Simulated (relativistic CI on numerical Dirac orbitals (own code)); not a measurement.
# Calculated levels, Og58+

Computed by Dirac-Coulomb-Breit CI, separate exchange-only KLI orbitals for each configuration, QED by a radiative potential, unscaled Slater integrals (own radial code, finite nucleus).

Configurations in the expansion (outside the closed core [Kr]): 4d10 4f14, 4d10 4f13 5s, 4d10 4f12 5s2, 4d10 4f13 5p, 4d10 4f12 5s 5p, 4d9 4f14 5s, 4d9 4f13 5s2, 4d10 4f13 5d, 4d10 4f12 5s 5d, 4d10 4f12 5p2, 4d9 4f13 5s 5p, 4d9 4f14 5p, 4d10 4f13 5f, 4d10 4f12 5p 5d, 4d8 4f14 5s2, 4d10 4f13 6s. Levels of other configurations are missing.

```csv
No.,Configuration,Term,J,E (Ry),%,Landé g
1,4d10 4f14,1S,0,0.0000,100,
2,4d10 4f13 5s,3F°,4,33.3547,100,1.239
3,4d10 4f13 5s,1F°,3,33.4643,54,1.027
4,4d10 4f13 5s,3F°,2,37.0884,100,0.654
5,4d10 4f13 5s,3F°,3,37.1763,54,1.034
6,4d10 4f13 5p,3D,3,42.6569,55,1.194
7,4d10 4f13 5p,3G,4,42.7355,42,1.071
8,4d10 4f13 5p,3G,3,46.4026,74,0.812
9,4d10 4f13 5p,3F,2,46.5681,44,0.879
10,4d10 4f12 5s2,3H,6,67.6406,91,1.141
11,4d10 4f12 5s2,3F,4,67.8085,60,1.132
12,4d10 4f12 5s2,1D,2,68.4810,52,1.091
13,4d10 4f12 5s2,3P,0,69.5812,53,
14,4d10 4f12 5s2,3H,5,71.2957,100,1.022
15,4d10 4f12 5s2,1G,4,71.5202,39,1.031
16,4d10 4f12 5s2,3F,3,71.5811,100,1.072
17,4d10 4f12 5s2,3P,2,72.1660,57,1.148
18,4d10 4f12 5s2,1I,6,72.2606,91,1.003
19,4d10 4f12 5s2,3P,1,72.5635,100,1.490
20,4d10 4f13 5p,1D,2,72.5719,52,1.047
21,4d10 4f13 5p,3G,5,72.6944,100,1.190
22,4d10 4f13 5p,1F,3,72.7888,41,1.137
23,4d10 4f13 5p,3F,4,73.0588,72,1.171
24,4d10 4f12 5s2,3H,4,75.1505,72,0.852
25,4d10 4f12 5s2,3F,2,75.7096,46,0.893
26,4f12(3H) 5s<4H> 5p,5G°,6,75.9231,36,1.183
27,4f12(1G) 5s<2G> 5p,3G°,4,76.1182,22,1.175
28,4d10 4f13 5p,3D,1,76.2158,99,0.483
29,4d9 4f14 5s,3D,3,76.3394,83,1.261
30,4d10 4f13 5p,3F,2,76.4664,34,0.927
31,4d10 4f13 5p,3G,4,76.5094,54,1.027
32,4f12(3H) 5s<4H> 5p,3I°,7,76.5821,47,1.169
33,4d10 4f12 5s 5p,3H°,6,76.6436,28,1.105
34,4f12(3H) 5s<2H> 5p,3G°,5,76.6601,41,1.111
35,4f12(3F) 5s<4F> 5p,3G°,5,76.7734,39,1.176
36,4d9 4f14 5s,1D,2,76.8008,36,0.998
37,4d10 4f12 5s 5p,3F°,4,76.8119,26,1.099
38,4f12(1D) 5s<2D> 5p,3D°,2,76.8179,27,1.127
39,4f12(3F) 5s<2F> 5p,3D°,3,76.8184,25,1.078
40,4d10 4f13 5p,3F,3,76.8380,45,1.040
41,4d10 4f12 5s2,1S,0,77.0717,53,
42,4f12(3P) 5s<4P> 5p,3D°,3,77.4786,28,1.180
43,4f12(1D) 5s<2D> 5p,3D°,1,77.4806,39,0.949
44,4f12(1D) 5s<2D> 5p,3F°,2,77.4911,24,1.092
45,4f12(1S) 5s<2S> 5p,3P°,0,77.9621,64,
46,4f12(1S) 5s<2S> 5p,3P°,1,78.6232,41,1.357
47,4f12(3H) 5s<4H> 5p,5I°,5,79.6257,27,1.015
48,4f12(1G) 5s<2G> 5p,3G°,4,79.8288,24,1.029
49,4f12(3F) 5s<4F> 5p,5G°,3,79.8969,29,1.082
50,4f12(3H) 5s<4H> 5p,3I°,6,80.2548,30,1.069
51,4f12(3H) 5s<4H> 5p,3H°,5,80.3070,28,1.036
52,4f12(3H) 5s<4H> 5p,3G°,4,80.3834,29,0.969
53,4f12(3F) 5s<4F> 5p,3D°,2,80.4105,22,1.131
54,4f12(3F) 5s<4F> 5p,3G°,5,80.5241,29,1.094
55,4d10 4f12 5s 5p,1G°,4,80.5414,21,1.023
56,4f12(3F) 5s<2F> 5p,3F°,3,80.5881,27,1.007
57,4f12(3F) 5s<4F> 5p,5G°,4,80.6078,29,1.155
58,4f12(1I) 5s<2I> 5p,3K°,6,80.6190,38,0.993
59,4f12(3F) 5s<2F> 5p,3G°,3,80.6299,27,1.032
60,4f12(3F) 5s<2F> 5p,3F°,2,80.7321,29,1.056
61,4f12(3P) 5s<4P> 5p,5D°,1,80.8492,43,1.615
62,4f12(3P) 5s<4P> 5p,3D°,3,81.2055,30,1.212
63,4f12(3P) 5s<2P> 5p,3D°,2,81.2143,25,1.121
64,4f12(1I) 5s<2I> 5p,3K°,7,81.2301,37,1.049
65,4f12(1I) 5s<2I> 5p,3H°,6,81.2697,38,1.025
66,4f12(3P) 5s<2P> 5p,3P°,1,81.2721,33,1.104
67,4f12(1I) 5s<2I> 5p,3I°,5,81.3417,35,0.951
68,4f12(3P) 5s<2P> 5p,3P°,0,81.6041,49,
69,4f12(3P) 5s<4P> 5p,5D°,2,81.6286,35,1.417
70,4f12(3P) 5s<2P> 5p,3D°,1,81.6334,47,1.233
```

Energies count from the lowest computed level; ° marks odd parity. Percentages are summed over parent terms; the parents shown are those of the largest component, closed shells are left out there, and <> holds an intermediate term.

The mean weight of the leading LS term, summed over parents, in these 70 levels is 49 %, and that of the leading jj configuration (from the same eigenvectors) 98 %, so jj coupling describes them better and the LS labels are nominal.

At this charge energies of transitions that change n are usually good to better than 1 %, and those within a shell (Δn = 0) to a few per cent.

LS names give the leading component of a level, which can be under half, so a name can repeat, a term be missing and a line seem to break the LS rules.

The calculation behind this took 2.1 s (wall time) on one thread (processor not recorded).
